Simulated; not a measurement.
Values are calculated unless marked as measured or tabulated.
Ni III, 26 electrons, occupied as [Ne] 3p6 3d8 4s2 (not the ground configuration).

Level of theory: non-relativistic Kohn-Sham, LDA (Slater exchange, Perdew-Wang correlation), spin-polarised, spherical densities, point nucleus; open shells are filled with parallel spins first (a radial shooting solver on a logarithmic mesh with Libxc functionals).

Energy parts (hartree):
part                       energy
total                 -1496.39691
kinetic                1494.77940
electron-nucleus      -3541.60858
Hartree                 609.09778
exchange-correlation    -58.66550

Orbitals (lengths in bohr, moments of r in powers of bohr; r(90%) holds 90 % of the orbital's charge):
[
 {"orbital": "1s up", "occ.": "1", "eigenvalue (hartree)": "-299.5871", "<r^2>": "0.004041", "<r^4>": "0.00004159", "r(90%)": "0.0978", "<1/r>": "27.47"},
 {"orbital": "1s down", "occ.": "1", "eigenvalue (hartree)": "-299.5865", "<r^2>": "0.004041", "<r^4>": "0.00004158", "r(90%)": "0.0978", "<1/r>": "27.47"},
 {"orbital": "2s up", "occ.": "1", "eigenvalue (hartree)": "-36.86076", "<r^2>": "0.07293", "<r^4>": "0.009225", "r(90%)": "0.385", "<1/r>": "5.940"},
 {"orbital": "2s down", "occ.": "1", "eigenvalue (hartree)": "-36.80820", "<r^2>": "0.07282", "<r^4>": "0.009193", "r(90%)": "0.384", "<1/r>": "5.945"},
 {"orbital": "2p up", "occ.": "3", "eigenvalue (hartree)": "-32.42840", "<r^2>": "0.05760", "<r^4>": "0.006698", "r(90%)": "0.354", "<1/r>": "5.908"},
 {"orbital": "2p down", "occ.": "3", "eigenvalue (hartree)": "-32.38845", "<r^2>": "0.05748", "<r^4>": "0.006667", "r(90%)": "0.354", "<1/r>": "5.913"},
 {"orbital": "3s up", "occ.": "0", "eigenvalue (hartree)": "-5.38190", "<r^2>": "0.6263", "<r^4>": "0.6275", "r(90%)": "1.10", "<1/r>": "1.920"},
 {"orbital": "3s down", "occ.": "0", "eigenvalue (hartree)": "-5.28796", "<r^2>": "0.6300", "<r^4>": "0.6367", "r(90%)": "1.10", "<1/r>": "1.914"},
 {"orbital": "3p up", "occ.": "3", "eigenvalue (hartree)": "-4.01019", "<r^2>": "0.6782", "<r^4>": "0.7875", "r(90%)": "1.16", "<1/r>": "1.808"},
 {"orbital": "3p down", "occ.": "3", "eigenvalue (hartree)": "-3.91833", "<r^2>": "0.6845", "<r^4>": "0.8057", "r(90%)": "1.17", "<1/r>": "1.800"},
 {"orbital": "3d up", "occ.": "5", "eigenvalue (hartree)": "-1.69382", "<r^2>": "0.8921", "<r^4>": "1.787", "r(90%)": "1.41", "<1/r>": "1.525"},
 {"orbital": "3d down", "occ.": "3", "eigenvalue (hartree)": "-1.60647", "<r^2>": "0.9254", "<r^4>": "1.955", "r(90%)": "1.44", "<1/r>": "1.509"},
 {"orbital": "4s up", "occ.": "1", "eigenvalue (hartree)": "-0.98212", "<r^2>": "5.204", "<r^4>": "41.33", "r(90%)": "3.14", "<1/r>": "0.6154"},
 {"orbital": "4s down", "occ.": "1", "eigenvalue (hartree)": "-0.96573", "<r^2>": "5.325", "<r^4>": "43.26", "r(90%)": "3.18", "<1/r>": "0.6069"},
 {"orbital": "4p up", "occ.": "0", "eigenvalue (hartree)": "-0.70133", "<r^2>": "7.049", "<r^4>": "77.59", "r(90%)": "3.68", "<1/r>": "0.5243"},
 {"orbital": "4p down", "occ.": "0", "eigenvalue (hartree)": "-0.69035", "<r^2>": "7.229", "<r^4>": "81.46", "r(90%)": "3.73", "<1/r>": "0.5164"},
 {"orbital": "4d up", "occ.": "0", "eigenvalue (hartree)": "-0.34028", "<r^2>": "15.50", "<r^4>": "387.2", "r(90%)": "5.51", "<1/r>": "0.3519"},
 {"orbital": "4d down", "occ.": "0", "eigenvalue (hartree)": "-0.33619", "<r^2>": "15.90", "<r^4>": "406.3", "r(90%)": "5.58", "<1/r>": "0.3483"},
 {"orbital": "4f up", "occ.": "0", "eigenvalue (hartree)": "-0.14939", "<r^2>": "51.48", "<r^4>": "4313", "r(90%)": "10.1", "<1/r>": "0.1746"},
 {"orbital": "4f down", "occ.": "0", "eigenvalue (hartree)": "-0.14940", "<r^2>": "51.52", "<r^4>": "4316", "r(90%)": "10.1", "<1/r>": "0.1743"}
]

The highest occupied level is 4s down at -26.279 eV. The configuration is held as typed, so some empty levels lie below it. The spin density at the nucleus is -0.730 e/bohr^3 (1s -0.056, 2s -1.072, 4s 0.397), a Fermi contact field of -38.3 T. The electron density at the nucleus is 1.472e+04 e/bohr^3. Summed over all electrons, <r^2> = 22.35 bohr^2, which gives a Langevin (diamagnetic) susceptibility term of -17.7 x 10^-6 cm^3/mol. The density falls to 0.001 e/bohr^3 at r = 3.63 bohr.

The run behind this took 0.1 s (wall time) on one thread (processor not recorded).
